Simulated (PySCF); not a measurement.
Telling isomers of C7H9FOSi apart by NMR

- structure optimised with GFN2-xTB
- shieldings: GIAO PBE0/pcSseg-1
- code: PySCF
- isolated molecule, non-relativistic, averaged over atoms made equivalent by symmetry, fast rotation or ring inversion, one conformer

Shifts are taken against calculated references (same method and geometry level): ¹H and ¹³C against TMS. Splittings of carbon signals by F and P are missing where no couplings were computed. Where no couplings were computed, multiplicities follow the n + 1 count of equivalent neighbours, and m marks all less simple cases (inequivalent or close neighbours, rings, F or P nearby). Shifts are as computed. Against solution values, carbons near 30 ppm lie about +3 ppm off and those near 130 ppm about +5 ppm. Of 1211 compounds with measured shifts, 218 miss one by over three times the rms of a fit or turn the order of signals round; such compounds aren't used in these exercises.

(1) Tabulate the signals of `FCc1cccc(O[SiH3])c1`, `C=C1[C@@H](C#CC)[C@H]1O[SiH2]F` and their relative energies.

(2) What is the quickest way to tell FCc1cccc(O[SiH3])c1 from C=C1[C@@H](C#CC)[C@H]1O[SiH2]F?

Results:

(1) 
```json
{"SMILES": "FCc1cccc(O[SiH3])c1", "carbon types": "2×C 4×CH 1×CH2", "δC": "163.2, 146.2, 135.4, 123.8, 119.4, 113.6, 86.6", "δH": "7.60 (m, 1H), 7.18 (d, 1H), 7.05 (m, 1H), 6.82 (m, 1H), 5.94 (m, 2H), 5.17 (s, 3H)", "E rel. (kcal/mol)": "0.0"}
{"SMILES": "C=C1[C@@H](C#CC)[C@H]1O[SiH2]F", "carbon types": "3×C 2×CH 1×CH2 1×CH3", "δC": "142.8, 116.2, 86.1, 82.9, 56.8, 17.7, 4.8", "δH": "6.27 (m, 1H), 6.12 (m, 1H), 5.10 (m, 1H), 4.82 (m, 1H), 4.33 (m, 1H), 2.23 (m, 1H), 1.93 (s, 3H)", "E rel. (kcal/mol)": "43.0"}
```

Energies are electronic energies at PBE0/pcSseg-1 on these geometries, without zero-point or thermal terms, each for the one conformer computed, which needn't be the lowest.

(2) Both give the same number of carbon signals, but DEPT or the intensities differ. The first has an aromatic CH at 135.4 ppm, the second an alkyne carbon (C) at 82.9 ppm. Their most deshielded carbons lie at 163.2 and 142.8 ppm. In the proton spectra the most deshielded non-exchanging signals are 7.60 (m, 1H) and 6.27 (m, 1H).

Of two timed runs behind this (PBE0/pcSseg-1 NMR shielding; inputs of 19 atoms), the shorter needed 43 s of wall time and the longer 83 s, on one thread of Arm Neoverse N1 or Arm Neoverse V1. The hosts were shared with other jobs, which can slow a run.
